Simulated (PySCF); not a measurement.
Compound: 2-isopropylpyridine, C8H11N.
Numbering: `[CH3:1][CH:2]([CH3:3])[c:4]1[cH:5][cH:6][cH:7][cH:8][n:9]1` (hydrogens: H10, H11, H12 on C1; H13 on C2; H14, H15, H16 on C3; H17 on C5; H18 on C6; H19 on C7; H20 on C8)

Cartesian coordinates in Å at the PBE0-D3(BJ)/def2-SVP level; atoms count from 1:
```xyz
20
C8H11N angstrom
C     -1.9293    0.0411    1.2707
C     -1.4551   -0.1847   -0.1635
C     -2.1492    0.7673   -1.1355
C      0.0459   -0.0208   -0.2508
C      0.8822   -1.0715   -0.6450
C      2.2564   -0.8577   -0.7068
C      2.7550    0.3981   -0.3727
C      1.8429    1.3818    0.0093
N      0.5317    1.1818    0.0691
H     -3.0229   -0.0630    1.3436
H     -1.4688   -0.6787    1.9645
H     -1.6509    1.0536    1.5996
H     -1.6922   -1.2221   -0.4548
H     -1.8478    0.5702   -2.1756
H     -3.2435    0.6660   -1.0701
H     -1.8786    1.8067   -0.8960
H      0.4534   -2.0435   -0.8996
H      2.9296   -1.6629   -1.0123
H      3.8245    0.6152   -0.4055
H      2.1962    2.3841    0.2804
```

Jobs on this species (20 atoms, 66 electrons) with PySCF (density fitting). Hardware of each: one thread, Arm Neoverse V2, no GPU, shared host. Other jobs ran on the host; a repeat could differ by tens of per cent or more.

| level and settings | work | basis functions | SCF cycles | wall time |
| --- | --- | --- | --- | --- |
| PBE0/def2-SVPD | 10 singlets by full TDDFT, 4 Tamm–Dancoff triplets, polarisability, ΔSCF ions | 268 | ? | ? |
| PBE0-D3(BJ)/def2-SVP, grid level 1 | geometry optimisation from a GFN2-xTB start | 181 | ? | ? |
| WP04/pcSseg-1 | shieldings | 208 | 15 | 28 s |
| PBE0/pcSseg-1 | shieldings, charges and field gradients | 208 | 14 | 32 s |

Problem. Fill in the missing figures.

Solution. 
- PBE0/def2-SVPD; 10 singlets by full TDDFT, 4 Tamm–Dancoff triplets, polarisability, ΔSCF ions: 5.7 min, 14 SCF cycles
- PBE0-D3(BJ)/def2-SVP, grid level 1; geometry optimisation from a GFN2-xTB start: 69 s, 30 SCF cycles

Problem. What do all jobs in the table cost together?

Solution. About 7.8 min; the longest takes about 73 % of that, and about 12 times as long as the shortest.
